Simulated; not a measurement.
The numbers below are computed, except where a source is named.
All-electron atom: the mendelevium ion Md94+ in [He] 2s2 2p3. Level of theory: scalar-relativistic Kohn-Sham, exchange-only LDA, spin-polarised, spherical densities, point nucleus; open shells are filled with parallel spins first (spin-orbit coupling, left out, can overturn this in heavy ions) (a radial shooting solver on a logarithmic mesh with Libxc functionals). Some entries of the table are withheld. Estimate them.

| orbital | occ. | eigenvalue (eV) | r(max) (bohr) | <r> (bohr) |
|---|---|---|---|---|
| 1s up | 1 | -158887.4 | 0.006741 | 0.01175 |
| 1s down | 1 | -158800.2 | 0.006738 | 0.01174 |
| 2s up | 1 | -39588.65 | (1) | (2) |
| 2s down | 1 | -39442.71 | (3) | (4) |
| 2p up | 3 | (5) | 0.03580 | 0.04601 |
| 2p down | 0 | (6) | 0.03585 | 0.04610 |

Answer. 
(1) 2s up r(max) (bohr): 0.04088
(2) 2s up <r> (bohr): 0.04832
(3) 2s down r(max) (bohr): 0.04091
(4) 2s down <r> (bohr): 0.04838
(5) 2p up eigenvalue (eV): -33899.64
(6) 2p down eigenvalue (eV): -33739.48

Cost: the run behind this took 0.06 s on one thread (processor not recorded).
